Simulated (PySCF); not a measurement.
## Computed properties of imidazole (C₃H₄N₂), SMILES c1c[nH]cn1

C3H4N2, SMILES c1ncc[nH]1. The structure is a stationary point at r2SCAN-D4/def2-SVP. The values are those of a single conformer. All values are computed for the isolated molecule unless a solvent is named; none is compared with measurement here.

**Structure.** The optimised structure has Cs symmetry. All 21 harmonic modes at r2SCAN-D4/def2-SVP (PySCF) are real, so it is a minimum. With heavy atoms numbered as in [cH:1]1[cH:2][nH:3][cH:4][n:5]1, the shortest bond between them is C4–N5 at 1.315 Å and the longest C1–C2 at 1.380 Å.

**Vibrations.** The strongest infrared lines (harmonic, unscaled, degenerate partners summed) lie at 560 cm⁻¹ (86 km/mol, H 61 %, N 33 %), 3642 cm⁻¹ (61 km/mol, H 93 %), 1093 cm⁻¹ (32 km/mol, H 67 %, C 20 %, N 12 %). The softest mode is at 560 cm⁻¹ and the zero-point energy is 44.6 kcal/mol.

**Electronic structure.** ωB97X/def2-TZVP (PySCF) places the frontier levels at -8.93 and 2.80 eV, a gap of 11.73 eV, and gives a dipole moment of 3.86 D and a mean polarisability of 44.9 bohr³. PBE/def2-TZVP (PySCF) at the same geometry gives -5.63 and -0.40 eV, so its gap is 6.50 eV narrower. An orbital gap is neither the optical nor the fundamental gap.

**Excitations.** TDDFT-ωB97X/def2-SVPD (PySCF) has S1 at 6.69 eV (185 nm, f = 0.171, bright); the most intense of the 10 singlets computed lies at 8.46 eV (f = 0.32). T1 (TDA) is at 4.57 eV. TDDFT-PBE/def2-SVPD (PySCF) puts S1 at 5.58 eV. No vertical singlet excitation falls in the visible range (under 3.1 eV).

**NMR.** GIAO shifts at PBE0/pcSseg-1 (PySCF) (non-relativistic, atoms alike by connectivity averaged): ¹³C from 121.1 to 139.3 ppm against TMS; ¹H from 7.3 to 8.5 ppm against TMS.

**Solvation.** SMD-ωB97X/def2-SVP (PySCF) gives -8.6 kcal/mol in water, -9.4 kcal/mol in diethylether, -7.6 kcal/mol in benzene (1 M in both phases, gas-phase geometry); of these solvents diethylether holds the molecule best.
